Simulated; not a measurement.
Species: C3H2O, SMILES `C=C=C=O` (charge 0, multiplicity 1).

Problem. Give a relaxed geometry from B3LYP-D3(BJ)/def2-TZVP.

Solution. Several could match; the one computed here: the end point of this relaxation (other conformers can exist; outside a Z-matrix the atoms follow the SMILES, hydrogens last).
Bond lengths (Å): C1–C2 1.320, C1–H5 1.088, C1–H6 1.087, C2–C3 1.292, C3–O4 1.167. Bond angles (°): C2–C1–H5 122.7, C2–C1–H6 121.5, H5–C1–H6 115.8, C1–C2–C3 149.7, C2–C3–O4 170.5.
